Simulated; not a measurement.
All-electron atom: Pm4+ in [Xe] 4f2.75 6s0.25 (fractional occupations, a model configuration). Method: Dirac Kohn-Sham, RPBE, spin-unpolarised, spherical densities, point nucleus; open shells are shared between the two j in proportion to 2j + 1; computed with a radial shooting solver on a logarithmic mesh with Libxc functionals.

Unscreened Slater integrals over Kohn-Sham orbitals (cm^-1). Large and small components are both included.

integral          value
F0(6s1/2,6s1/2)   66081
F0(6s1/2,4f7/2)   85369
G3(6s1/2,4f7/2)  4116.6
F0(6s1/2,4f5/2)   85427
G3(6s1/2,4f5/2)  4079.4
F0(6s1/2,5p3/2)   79550
G1(6s1/2,5p3/2)  7653.4
F0(4f7/2,4f7/2)  233980
F2(4f7/2,4f7/2)  112420
F4(4f7/2,4f7/2)   70765
F6(4f7/2,4f7/2)   50975
F0(4f7/2,4f5/2)  234910
F2(4f7/2,4f5/2)  112870
F4(4f7/2,4f5/2)   71048
G2(4f7/2,4f5/2)  112650
G4(4f7/2,4f5/2)   70918
G6(4f7/2,4f5/2)   51087
F0(4f7/2,5p3/2)  151240
F2(4f7/2,5p3/2)   53619
G2(4f7/2,5p3/2)   26533
G4(4f7/2,5p3/2)   21044
F0(4f5/2,4f5/2)  235860
F2(4f5/2,4f5/2)  113330
F4(4f5/2,4f5/2)   71340
F0(4f5/2,5p3/2)  151470
F2(4f5/2,5p3/2)   53351
G2(4f5/2,5p3/2)   26135
G4(4f5/2,5p3/2)   20774
F0(5p3/2,5p3/2)  126640
F2(5p3/2,5p3/2)   68908

Cost: the run behind this took 0.17 s (wall time) on one thread (processor not recorded).
